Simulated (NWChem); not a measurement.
```tsv
	SMILES	formula	geometry optimised at
A	[I][Cd][SH]	CdHSI	PBE0/def2-SVP
B	[OH][Zn][OH]	ZnH2O2	PBE0/def2-SVP
C	[I][Be][SH]	BeHSI	PBE0/def2-SVP
D	S[Se]I	HSeSI	PBE0/def2-SVP
```

Q: Rank by static isotropic polarisability, lowest first, as NWChem gives it at CAM-B3LYP/def2-SVPD; def2 core potentials past Kr. Flexible species stand in one conformer each, which need not be the lowest.

A: B (30.8 bohr³), C (71.9 bohr³), D (89.9 bohr³), A (92.3 bohr³)
